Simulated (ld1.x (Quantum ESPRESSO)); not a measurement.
## polonium: one change to a TM semilocal potential, before and after

ld1.x (Quantum ESPRESSO) 7.5 input, shortened:

```
&input
   title='Po', zed=84., rel=1, dft='PZ', iswitch=3,
   config='[Xe] 4f14 5d10 6s2 6p4 6d-2'
 /
 &inputp
   pseudotype=1, tm=.true., lloc=1,
   nlcc=.false.
 /
3
6S  1  0   2.00   0.00  1.95  1.95  0.0
6D  3  2  -2.00   0.40  1.70  1.70  0.0
6P  2  1   4.00   0.00  2.20  2.20  0.0
 &test
   configts(1)='6s2 6p4'
 /
```

All-electron outer shells of the reference configuration (LDA (PZ), scalar-relativistic, ld1.x):

```
shell  level (eV)  outermost node (bohr)  outermost maximum (bohr)
   5p     -106.27                   0.47                      0.83
   5d      -33.33                   0.50                      0.99
   6s      -17.20                   0.96                      1.79
   6p       -5.82                   1.11                      2.30
```

Change: functional PBE.

Cutoffs: the cutoffs (Ry, on a coarse ladder) from which the occupation-weighted sum of valence levels, in a spherical-Bessel basis at the reference potential, stays within 10 and 1 mRy of its value at 400 Ry; they do not see the model core or the augmentation charge, which bear on the density cutoff. Errors are all-electron minus pseudo energies relative to the spin-unpolarised reference configuration.

Question: What does the change do?

Answer: The potential gets neither clearly harder nor softer (30 Ry and 50 Ry → 30 Ry and 50 Ry); the number of tests with a reliable result goes from 9 to 7; of the 7 tests that both files solve, the error grows in 3 and shrinks in 4 by more than 15 % and 0.3 meV (median size 16.9 → 17.8 meV); neither file shows a bound ghost. A semilocal file is local in each channel, so a ghost entry of none says nothing of the separable form that plane-wave codes build from it.

```csv
quantity,base,changed
"cutoff, loose",30 Ry,30 Ry
"cutoff, tight",50 Ry,50 Ry
bound ghosts,none,none
"error for 6s2 6p3, meV [ΔE 9.43 → 9.21 eV]",+0.7,-5.6
"error for 6s2 6p2, meV [ΔE 26.72 → 26.20 eV]",+17,-21
"error for 6s2 6p1, meV [ΔE 52.59 → 51.71 eV]",+72,-38
"error for 6s1 6p4, meV [ΔE 21.68 → 21.36 eV]",+7.4,-2.2
"error for 6s0 6p6, meV [ΔE 23.47 → 23.23 eV]",+55,+43
"error for 6s2 6p0, meV [ΔE 87.61 → 86.31 eV]",+223,+18
"error for 6s2 6p3.5, meV [ΔE 3.79 → 3.69 eV]",-0.6,-1.9
s: phases at 2.40 bohr within 0.05 rad from the reference energy up to (Ry; the scan ends near 5),2.8,2.8
p: phases at 2.40 bohr within 0.05 rad from the reference energy up to (Ry; the scan ends near 5),3.9,3.9
d: phases at 2.40 bohr within 0.05 rad from the reference energy up to (Ry; the scan ends near 5),0.7,0.7
```

Time and hardware: of two timed runs behind this, the shorter took 1.6 s of wall time and the longer 1.9 s, on one thread (processor not recorded).
